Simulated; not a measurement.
Reactions of `C[SiH](O)Cl`.

Calculated with an electronic-structure code (gas phase, PBE0-D4/def2-TZVP geometries, no zero-point term in ΔE). CBS: MP2 limit from def2 TZ/QZ plus the TZ coupled-cluster correction, frozen cores. This one scheme is used for every species, atoms too. DFT in def2-TZVPP. Open shells (•) are unrestricted, without spin–orbit coupling. Spin–orbit coupling would lower the free atoms: a little for Cl. Bonds to Br, Ge, Se are less sure, by a few kJ/mol each and by 10 to 20 or more in all where they break to atoms, as the def2 sets lack core-valence functions. Scalar relativity is left out up to krypton. Each species was taken in one conformer, which may not be the lowest.

```
                                                                     reaction  CCSD(T)/CBS(def2) (kcal/mol)
                               `C[SiH](O)Cl` + Cl• → `[CH2][SiH](O)Cl`• + HCl                             ?
                 `C[SiH](O)Cl` + `N#Cc1cccs1` → `C[Si](O)(Cl)C#N` + thiophene                         -12.9
                                      `C[SiH](O)Cl` + H• → `C[Si](O)Cl`• + H₂                             ?
  `C[SiH](O)Cl` + `CO[SiH](O)[SiH3]` → `CO[Si@@H](O)[Si@@H](O)Cl` + `C[SiH3]`                           5.3
`C[SiH](O)Cl` + `C#[C][GeH]([CH3])[F]` → `C[Si](O)(F)Cl` + `C#[C][GeH2][CH3]`                         -23.0
                `C[SiH](O)Cl` + `COC(O)[SeH]` → `CO[SiH](C)Cl` + `OC(O)[SeH]`                           3.3
`C[SiH](O)Cl` + `[OH][GeH2][O][SiH3]` → `C[SiH](O)[O][GeH2][OH]` + `[SiH3]Cl`                             ?
                                    `C[SiH](O)Cl` + H₂S → `C[SiH](S)Cl` + H₂O                           9.4
                                    `C[SiH](O)Cl` + H–F → `C[SiH](F)Cl` + H₂O                          -9.9
              `C[SiH](O)Cl` + `N[SiH](Cl)Br` → `C[Si](N)(O)Cl` + `Cl[SiH2]Br`                          -1.4
```

(1) Fill in the missing values. (An estimate is asked.)

Largest T1 diagnostic: 0.014, for `N#Cc1cccs1`.

Answers

(1) The calculation gave: `C[SiH](O)Cl` + Cl• → `[CH2][SiH](O)Cl`• + HCl: +1.6 kcal/mol; `C[SiH](O)Cl` + H• → `C[Si](O)Cl`• + H₂: -11.3 kcal/mol; `C[SiH](O)Cl` + `[OH][GeH2][O][SiH3]` → `C[SiH](O)[O][GeH2][OH]` + `[SiH3]Cl`: -3.3 kcal/mol.

Wall times of runs on species here (2 to 14 atoms): PBE0-D4/def2-TZVPP single point (28 runs), 0.05 to 8.5 s each on 2 to 4 threads, plus one NVIDIA H100 GPU for 2 of the runs; PBE0-D4/def2-TZVP relaxation (28 runs), 0.15 to 72 s each on 2 to 4 threads, plus one NVIDIA H100 GPU for 2 of the runs; CCSD(T)/def2-TZVPP single point (28 runs), 0.1 s to 5.9 min each on 2 to 4 threads, plus one NVIDIA H100 GPU for 3 of the runs; PBE0-D4/def2-TZVP vibrational analysis (24 runs), 0.15 s to 4.1 min each on 2 to 4 threads. They ran on various AMD EPYC, Arm Neoverse and Intel Xeon processors (where recorded). Some hosts and some GPUs were shared with other jobs. The program was a development build.
